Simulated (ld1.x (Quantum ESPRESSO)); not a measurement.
# Before and after: ultrasoft potential for lawrencium (Lr)

```json
{
  "Element": "lawrencium",
  "Generator": "ld1.x (Quantum ESPRESSO) 7.5",
  "Type": "ultrasoft",
  "Functional": "PBE",
  "Relativity": "scalar-relativistic",
  "Frozen core": "[Rn]",
  "Valence charge": "17",
  "Reference configuration": "5f14 6d0.5 7s1.5 7p1",
  "Partial waves": "7s (bound): rcut 2.85, rcutus 3.50 bohr; 7s channel at 1.75 Ry: rcut 2.85, rcutus 3.50 bohr; 7p (bound): rcut 3.20, rcutus 4.25 bohr; 7p channel at 0.75 Ry: rcut 3.20, rcutus 4.25 bohr; 6d (bound): rcut 2.05, rcutus 2.55 bohr; 6d channel at 4.65 Ry: rcut 2.05, rcutus 2.55 bohr; 5f (bound): rcut 0.70, rcutus 0.90 bohr; 5f channel at 1.4 Ry: rcut 0.70, rcutus 0.90 bohr",
  "Local potential": "all-electron potential smoothed inside 4.05 bohr (lloc = -1)",
  "Core correction": "none",
  "Augmentation charge": "PSQ, inside the norm-conserving radii"
}
```

Change: local potential all-electron potential smoothed inside 2.66 bohr (lloc = -1).

Cutoffs: the cutoffs (Ry, on a coarse ladder) from which the occupation-weighted sum of valence levels, in a spherical-Bessel basis at the reference potential, stays within 10 and 1 mRy of its value at 400 Ry; they do not see the model core or the augmentation charge, which bear on the density cutoff. Errors are all-electron minus pseudo energies relative to the spin-unpolarised reference configuration.

Task: Predict the effect on cutoff, ghosts and configuration errors.

Result: The errors of the 7 common tests hardly move; the range in which the s phases agree narrows (upper end 3.5 → 0.5); the range in which the d phases agree widens (upper end 0.4 → 3.1); neither file shows a bound ghost.

```csv
quantity,base,changed
"cutoff, loose",260 Ry,260 Ry
"cutoff, tight",over 300 Ry,over 300 Ry
bound ghosts,none,none
"error for 5f14 6d0 7s2 7p1, meV [ΔE -1.82 eV]",+4.7,+4.9
"error for 5f14 6d0 7s2 7p0, meV [ΔE 2.04 eV]",+1.1,+1.3
"error for 5f14 6d0 7s1 7p0, meV [ΔE 16.86 eV]",+30,+30
"error for 5f14 6d0 7s0 7p0, meV [ΔE 38.76 eV]",+295,+296
"error for 5f14 6d1 7s1 7p1, meV [ΔE 1.85 eV]",-1.5,-1.4
"error for 5f14 6d0 7s0 7p3, meV [ΔE 8.23 eV]",+86,+91
"error for 5f14 6d0 7s2 7p0.5, meV [ΔE -0.40 eV]",+2.4,+2.5
s: phases at 4.58 bohr within 0.05 rad from the reference energy up to (Ry; the scan ends near 5),3.5,0.5
p: phases at 4.58 bohr within 0.05 rad from the reference energy up to (Ry; the scan ends near 5),1.6,1.4
d: phases at 4.58 bohr within 0.05 rad from the reference energy up to (Ry; the scan ends near 5),0.4,3.1
f: phases at 4.58 bohr within 0.05 rad from the reference energy up to (Ry; the scan ends near 5),2.3,to the end of the scan
lowest overlap eigenvalue by channel,"s 0.60, p 0.56, d 0.87, f 1.00","s 0.52, p 0.46, d 0.86, f 1.00"
```

Two timed runs behind this took 2.7 s of wall time each, on one thread (processor not recorded).
